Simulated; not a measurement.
C2H3BN, SMILES `[C-]#[N+][B-]C` (charge -1, multiplicity 3).

Cartesian coordinates (Å):
```xyz
7

C      2.8265    -0.1474    -0.2004
N      1.6655    -0.4190    -0.0768
B      0.3278    -0.7843     0.0719
C     -0.9548     0.1501     0.0554
H     -1.8835    -0.4129     0.1822
H     -1.0502     0.7082    -0.8911
H     -0.9312     0.9053     0.8588
```
Charge -1, spin multiplicity 3.

Question: Give the CASSCF energy and the corrected energy for all-electron (no frozen core) SC-NEVPT2@CASSCF(2e,2o)/aug-cc-pVTZ // B3LYP-D3(BJ)/def2-TZVPD.

Answer: 
```json
{
  "CASSCF energy": "-156.5963 Ha",
  "corrected_energy": "-157.2082 Ha"
}
```
